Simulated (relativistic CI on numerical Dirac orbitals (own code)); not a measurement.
The 47-electron sequence from Fr40+ to Lr56+

Method of calculation: Dirac-Coulomb-Breit CI, KLI orbitals optimised for each configuration, a model potential for QED, unscaled Slater integrals (own radial code, finite nucleus).

Configuration list (outside the closed core [Kr]): 4d10 5s, 4d10 4f, 4d10 5p, 4d10 5d, 4d10 5f, 4d9 5s 4f, 4d10 6s. Levels of other configurations are missing.

Energies above each ion's lowest level, in eV. Levels are followed by their leading LS label, which can pass from one level to another where the coupling changes.

| Ion | 4d10 4f 2F°_5/2 | 4d10 4f 2F°_7/2 | 4d10 5s 2S_1/2 | 4d10 5p 2P°_1/2 | 4d10 5p 2P°_3/2 | 4d9 5s 4f 4P°_1/2 | 4d9 5s 4f 4P°_3/2 |
| --- | --- | --- | --- | --- | --- | --- | --- |
| Fr40+ | 0 | 10.834 | 350.92 | 415.12 | 491.22 | 605.48 | 609.14 |
| Ra41+ | 0 | 11.634 | 369.18 | 435.14 | 516.74 | 628.67 | 632.46 |
| Ac42+ | 0 | 12.475 | 387.65 | 455.39 | 542.8 | 652.06 | 655.98 |
| Th43+ | ? | ? | ? | ? | ? | ? | ? |
| Pa44+ | 0 | 14.288 | 425.16 | 496.52 | 596.56 | 699.42 | 703.59 |
| Cm49+ | 0 | 19.648 | 521.32 | 601.99 | 740.34 | 820.16 | 824.99 |
| Bk50+ | 0 | 20.873 | 540.76 | 623.35 | 770.67 | 844.53 | 849.49 |
| Cf51+ | 0 | 22.153 | 560.23 | 644.75 | 801.53 | 868.92 | 874.01 |
| Es52+ | 0 | 23.489 | 579.68 | 666.15 | 832.9 | 893.29 | 898.51 |
| Fm53+ | 0 | 24.883 | 599.1 | 687.52 | 864.77 | 917.64 | 922.99 |
| Md54+ | 0 | 26.337 | 618.44 | 708.84 | 897.15 | 941.9 | 947.39 |
| No55+ | 0 | 27.851 | 637.67 | 730.06 | 930.02 | 966.06 | 971.69 |
| Lr56+ | 0 | 29.428 | 656.8 | 751.16 | 963.38 | 990.12 | 995.89 |

Problem. Fill in the row of Th43+.

Solution. 4d10 4f 2F°_5/2 0, 4d10 4f 2F°_7/2 13.36, 4d10 5s 2S_1/2 406.34, 4d10 5p 2P°_1/2 475.86, 4d10 5p 2P°_3/2 569.41, 4d9 5s 4f 4P°_1/2 675.67, 4d9 5s 4f 4P°_3/2 679.72 (eV).

The lowest level keeps the configuration 4d10 4f and J = 5/2 throughout.

Between Z = 100 and 103 the energy of 4d10 4f 2F°_7/2 follows a local power law Z^5.7. For orientation: electrostatic splittings inside a shell grow about linearly with the screened charge, excitations that change n as its square, and fine structure as its fourth power; written in Z itself the exponents are larger, since the screened charge grows faster in proportion.

Time and hardware: 13 timed runs behind this needed 0.36 to 0.38 s of wall time each (median 0.37 s), on one thread (processor not recorded).
